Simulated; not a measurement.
Fr XIX, 69 electrons, occupied as [Xe] 4f14 6p1 (not the ground configuration). All-electron calculation, scalar-relativistic Kohn-Sham, LDA (Slater exchange, Perdew-Wang correlation), spin-polarised, spherical densities, point nucleus; open shells are filled with parallel spins first (spin-orbit coupling, left out, can overturn this in heavy ions). Program: a radial shooting solver on a logarithmic mesh with Libxc functionals.

Local quantities along the radius. ELF = 1/(1 + alpha^2) is the electron localisation function; alpha = (tau - tau_W)/tau_unif compares the Pauli kinetic energy density with that of the uniform gas (summed over spins). tau is taken from the large components.

```
   r/bohr * ELF (the largest magnitude, 0.999, reaches the edge; | marks zero)
 0.001351 |                                                      *
 0.001787 |                                                      *
 0.002384 |                                                      *
 0.003154 |                                                      *
 0.004173 |                                                      *
 0.005521 |                                                      *
 0.007364 |                                                     *
 0.009744 |                                                 *
  0.01289 |                                      *
   0.0172 |                      *
  0.02275 |                  *
   0.0301 |                            *
  0.04015 |                                       *
  0.05312 |                                     *
  0.07029 |                      *
    0.093 |                     *
    0.124 |                                     *
   0.1641 |                                 *
   0.2172 |               *
   0.2896 |                               *
   0.3832 |                                      *
   0.5071 |                       *
   0.6763 |                       *
   0.8948 |                                *
    1.184 |      *
    1.567 |              *
    2.089 |        *
    2.765 *
```

On this mesh the ELF has minima near r = 0.023, 0.081, 0.22, 0.59, 1.2 bohr, which separate the shells, and maxima near 0.046 (0.74), 0.14 (0.71), 0.38 (0.70), 0.89 (0.59), 1.8 (0.32).

Run time: the calculation behind this took 0.41 s of wall time on one thread (processor not recorded).
